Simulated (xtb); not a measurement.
Someone meant to run GFN2-xTB (xtb) on ClGa, charge -1, doublet, at a GFN2-xTB geometry (such geometries of metal compounds can be far from the true shape) (a state made from the parent by changing its charge; the spin is typed, not shown lowest), atoms displaced at random by about 0.06 Å a coordinate.

The xtb input:
```
$ xtb mol.xyz --gfn 2 --chrg -1 --uhf 1 --opt --alpb aectone --json

# file mol.xyz
2

Ga    -0.08505996    -0.01507187    -0.90734933
Cl    -0.02701017     0.00917133     1.58353154
```

It wrote (shortened):

```
   ID    Z sym.   atoms
    1   31 Ga     1
    2   17 Cl     2

           -------------------------------------------------
          |                Calculation Setup                |
           -------------------------------------------------

########################################################################
[ERROR] Program stopped due to fatal error
-2- Could not setup defaults
-1- solv_model_loadInternalParam: solvent: 'aectone' is not parametrized
########################################################################
```

Why isn't this the intended calculation, and what should change?

The solvent name is misspelt. The program stops before any SCF cycle: `-1- solv_model_loadInternalParam: solvent: 'aectone' is not parametrized`. Mend: a solvent from the ALPB list, or none as in the mended run.
```diff
-$ xtb mol.xyz --gfn 2 --chrg -1 --uhf 1 --opt --alpb aectone --json
+$ xtb mol.xyz --gfn 2 --chrg -1 --uhf 1 --opt --json
```
The mended run converges to -5.91270 Eh.
